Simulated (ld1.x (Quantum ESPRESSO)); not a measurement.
## Building the PAW potential for cadmium (Cd) (PBE, fully relativistic).

The input file (ld1.x (Quantum ESPRESSO) 7.5):

```
&input
   title='Cd', zed=48., rel=2, dft='PBE', iswitch=3,
   config='[Kr] 4d10 4f-2 5s2 5p0', rel_dist='average',
   nld=7, rlderiv=3.05, eminld=-7.0, emaxld=5.0, deld=0.02
 /
 &inputp
   pseudotype=3, lpaw=.true., tm=.true., lloc=-1, rcloc=2.50,
   nlcc=.false.,
   which_augfun='PSQ', rmatch_augfun_nc=.true.,
   file_pseudopw='Cd.UPF', file_wfcaegen='ae.wfc', file_wfcncgen='nc.wfc', file_beta='beta', file_chi='chi', file_wfcusgen='us.wfc'
 /
8
5S  1  0   2.00   0.00  2.35  2.80  0.0
5S  1  0   0.00   1.70  2.35  2.80  0.0
4P  2  1   6.00   0.00  1.60  1.70  0.0
5P  3  1   0.00   0.00  1.60  1.70  0.0
4D  3  2  10.00   0.00  1.25  1.50  0.0
4D  3  2   0.00   0.55  1.25  1.50  0.0
4F  4  3  -2.00   0.20  1.95  2.70  0.0
4F  4  3  -2.00   2.65  1.95  2.70  0.0
 &test
   configts(1)='4p6 4d10 5s2 5p0'
 /
```

Command:

```bash
ld1.x < Cd.in > Cd.out
```

The program printed (shortened: banner, matrices, multipoles, cross overlaps and the repeated all-electron block are left out):

```
[... start of the log left out ...]

     Wfc 4P LC norm =  0.99960435 SC norm =  0.00039564 missing  0.00000000
     Speed at rcutus      0.578 a.u.,  v/c =  0.004219,  (v/c)^2 = -0.00001780

     Wfc 5P LC norm =  0.99998185 SC norm =  0.00001803 missing  0.00000012
     Speed at rcutus      0.406 a.u.,  v/c =  0.002960,  (v/c)^2 =  0.00000876

     Wfc 5P LC norm =  0.99998390 SC norm =  0.00001334 missing  0.00000276
     Speed at rcutus      0.352 a.u.,  v/c =  0.002567,  (v/c)^2 =  0.00000659

     Wfc 4D LC norm =  0.99975667 SC norm =  0.00024331 missing  0.00000002
     Speed at rcutus      1.153 a.u.,  v/c =  0.008412,  (v/c)^2 =  0.00007076

     Wfc 4D LC norm =  0.99976310 SC norm =  0.00023664 missing  0.00000026
     Speed at rcutus      1.173 a.u.,  v/c =  0.008558,  (v/c)^2 =  0.00007324
      Wfc-us  5S rcutus= 2.798  Estimated cut-off energy=     5.99 Ry
      Wfc-us  5S rcutus= 2.798  Estimated cut-off energy=    12.14 Ry
      Wfc-us  4P rcutus= 1.697  Estimated cut-off energy=    30.35 Ry
      Wfc-us  4P rcutus= 1.697  Estimated cut-off energy=    30.15 Ry
      Wfc-us  5P rcutus= 1.697  Estimated cut-off energy=    56.75 Ry
      Wfc-us  5P rcutus= 1.697  Estimated cut-off energy=    56.28 Ry
      Wfc-us  4D rcutus= 1.498  Estimated cut-off energy=    51.78 Ry
      Wfc-us  4D rcutus= 1.498  Estimated cut-off energy=    51.70 Ry
      Wfc-us  4D rcutus= 1.498  Estimated cut-off energy=    61.00 Ry
      Wfc-us  4D rcutus= 1.498  Estimated cut-off energy=    60.05 Ry
      Wfc-us  4F rcutus= 2.729  Estimated cut-off energy=    18.73 Ry
      Wfc-us  4F rcutus= 2.729  Estimated cut-off energy=    18.73 Ry
      Wfc-us  4F rcutus= 2.729  Estimated cut-off energy=    23.43 Ry
           3        1240        1239   99.862974276494711

 %%%%%%%%%%%%%%%%%%%%%%%%%%%%%%%%%%%%%%%%%%%%%%%%%%%%%%%%%%%%%%%%%%%%%%%%%%%%%%
     Error in routine compute_chi (1):
     n is too large
 %%%%%%%%%%%%%%%%%%%%%%%%%%%%%%%%%%%%%%%%%%%%%%%%%%%%%%%%%%%%%%%%%%%%%%%%%%%%%%

     stopping ...
```

The run stopped because near the origin the numerical χ = (ε − T − V_loc)φ did not join its small-r series within 0.05 bohr.

The run took about 0.15 s on one core of a shared server CPU.
